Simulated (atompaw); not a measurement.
# tellurium: PAW (atompaw) pseudisation with PBEsol, scalar-relativistic reference atom.

```
Element                 : tellurium (Te)
Generator               : atompaw 4.2.0.5
Type                    : PAW
Functional              : PBEsol
Relativity              : scalar-relativistic
Frozen core             : [Kr] 4d10
Valence charge          : 6
Reference configuration : 5s2 5p4
Partial waves           : 5s (bound): rc 2.10 bohr; 5s channel at 0.1 Ry: rc 2.10 bohr; 5p (bound): rc 1.65 bohr; 5p channel at 0.2 Ry: rc 1.65 bohr; 5d channel at 0.1 Ry: rc 2.10 bohr; 5d channel at 1.3 Ry: rc 2.10 bohr
Local potential         : vpsmatchnc scheme with l = 3 at -0.5 Ry, radius 1.60 bohr
Core correction         : smooth core density matched at 1.80 bohr
Augmentation charge     : sinc compensation charge, radius 1.60 bohr; PAW radius 2.10 bohr; waves and projectors: custom polynom2 7 10 vanderbiltortho
```

All-electron outer shells of the reference configuration (PBEsol, scalar-relativistic, ld1.x):

| shell | level (eV) | outermost node (bohr) | outermost maximum (bohr) |
| --- | --- | --- | --- |
| 4p | -114.23 | 0.38 | 0.74 |
| 4d | -41.59 | 0.36 | 0.81 |
| 5s | -15.15 | 0.91 | 1.80 |
| 5p | -5.97 | 1.00 | 2.17 |

Task: Does this generation succeed?

Result: No. atompaw 4.2.0.5 stopped with "atompaw: The overlap operator has at least one negative eigenvalue!": the overlap operator built from these waves and projectors is not positive definite.

The atompaw run behind this lasted 2.7 s of wall time on one thread (processor not recorded).
